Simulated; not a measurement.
Values are calculated unless marked as measured or tabulated.
Po XLV, 40 electrons, occupied as [Kr] 4d4. Code: a radial shooting solver on a logarithmic mesh with Libxc functionals. Model: Dirac Kohn-Sham, exchange-only PBE, spin-unpolarised, spherical densities, finite nucleus; open shells fill j = l - 1/2 first; Fermi nuclear charge, rms radius 5.5628 fm.

Spin-orbit splittings of the eigenvalues, e(l+1/2) - e(l-1/2), with zeta = 2 splitting/(2l+1) and mean radii in bohr:

shell  occ.  splitting (eV)  zeta (eV)  <r> j=l-1/2  <r> j=l+1/2
2p        6            2457       1638      0.05290      0.06205
3p        6           565.4      377.0       0.1571       0.1730
3d       10           120.1      48.05       0.1498       0.1546
4p        6           178.4      118.9       0.3354       0.3596
4d        4           37.42      14.97       0.3476       0.3543
5p        0           75.51      50.34       0.5900       0.6216

Time and hardware: the calculation behind this took 0.09 s on one thread (processor not recorded).
